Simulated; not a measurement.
`CC[SiH2][AlH2]` + `CC1=C(O)C1` → `CC[SiH2]O` + `CC1=[C]([AlH2])C1`  (formal exchange of groups at the Si–Al bond)

Computed with an electronic-structure code on PBE0-D4/def2-TZVP structures; ΔE is electronic, products minus reactants. CBS: MP2 limit from def2 TZ/QZ plus the TZ coupled-cluster correction, frozen cores. Functionals use def2-TZVPP. Each species was taken in one conformer, which may not be the lowest.

CCSD(T)/CBS gives -50.8 kcal/mol.

(1) Another level gave -47.8 kcal/mol. Which?
A. r2SCAN-D4/def2-TZVPP
B. CCSD/def2-TZVPP
C. PBE-D4/def2-TZVPP
D. MP2/def2-TZVPP

Largest T1 diagnostic among the species: 0.011.

Results:

(1) A. r2SCAN-D4 -47.8, MP2/def2-TZVPP -53.3, CCSD/def2-TZVPP -50.1, PBE-D4 -41.0 kcal/mol.

From PBE to PBE0 (25 % exact exchange), in def2-TZVPP and without D4, ΔE moves by −2.4 kcal/mol.

CCSD(T)/CBS has its own doubt, a few kJ/mol and more with outer-core shells, so smaller differences from it don't rank the levels.

Wall-clock times of runs on species here: CCSD(T)/def2-TZVPP single point (4 runs), 39 s to 2 min each. They ran on 4 threads of various Arm Neoverse and Intel Xeon processors. Shared hosts; development build.
